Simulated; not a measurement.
The numbers below are computed, except where a source is named.
The rhenium ion Re6+, configuration [Xe] 4f14 5d1 (the NIST ground configuration). Level of theory: non-relativistic Kohn-Sham, LDA (Slater exchange, Perdew-Wang correlation), spin-unpolarised, spherical densities, point nucleus; relativity is left out, which matters for an element this heavy (a radial shooting solver on a logarithmic mesh with Libxc functionals).

Unscreened Slater integrals over Kohn-Sham orbitals (hartree).

\begin{tabular}{lr}
integral & value \\ \hline
F0(5d,5d) & 0.61722 \\
F2(5d,5d) & 0.33136 \\
F4(5d,5d) & 0.22379 \\
F0(5d,5p) & 0.67317 \\
F2(5d,5p) & 0.35161 \\
G1(5d,5p) & 0.43552 \\
G3(5d,5p) & 0.27304 \\
F0(5d,4f) & 0.78067 \\
F2(5d,4f) & 0.19813 \\
F4(5d,4f) & 0.095423 \\
G1(5d,4f) & 0.069646 \\
G3(5d,4f) & 0.065293 \\
G5(5d,4f) & 0.052142 \\
F0(5d,5s) & 0.69132 \\
G2(5d,5s) & 0.32056 \\
F0(5p,5p) & 0.75301 \\
F2(5p,5p) & 0.40985 \\
F0(5p,4f) & 0.92530 \\
F2(5p,4f) & 0.28439 \\
G2(5p,4f) & 0.10926 \\
G4(5p,4f) & 0.092372 \\
F0(5p,5s) & 0.78070 \\
G1(5p,5s) & 0.54226 \\
F0(4f,4f) & 1.6409 \\
F2(4f,4f) & 0.80488 \\
F4(4f,4f) & 0.51023 \\
F6(4f,4f) & 0.36859 \\
F0(4f,5s) & 0.98515 \\
G3(4f,5s) & 0.11984 \\
F0(5s,5s) & 0.81257 \\
\end{tabular}

Derived for the open shells (J is the average intra-shell exchange parameter used in DFT+U). 5d: Racah B = F2/49 - 5 F4/441 = 0.004225 hartree, C = 35 F4/441 = 0.01776 hartree, C/B = 4.20, F4/F2 = 0.675, J = (F2 + F4)/14 = 0.03965 hartree.

The calculation behind this took 0.1 s on one thread (processor not recorded).
